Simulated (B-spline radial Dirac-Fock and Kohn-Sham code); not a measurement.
**X-ray emission lines of U³⁺**

System: U³⁺, [Rn] 5f3.

Level of theory: multi-electron Dirac-Fock with separately optimised hole states, Breit and Lamb-shift corrections added in first order; an atomic code on a B-spline grid. A line energy is the difference of two single-hole energies; the list is a selection of electric-dipole transitions between resolved j subshells. Correlation and solid-state effects are left out.

```tsv
line	energy (eV)	wavelength (Å)
Kβ2'	114540.8	0.10824
Kβ2''	114309.7	0.10846
Kβ1	111282.1	0.11141
Kβ3	110403.1	0.11230
Kα1	98425.3	0.12597
Kα2	94643.5	0.13100
Lγ4	21557.4	0.57513
Lγ6	20842.7	0.59486
Lγ3	20712.9	0.59858
Lγ2	20481.8	0.60534
Lγ1	20163.4	0.61490
Lγ5	19499.8	0.63582
```

Values without a named source are computed, but for edge energies of neutral atoms, which are taken from tables.
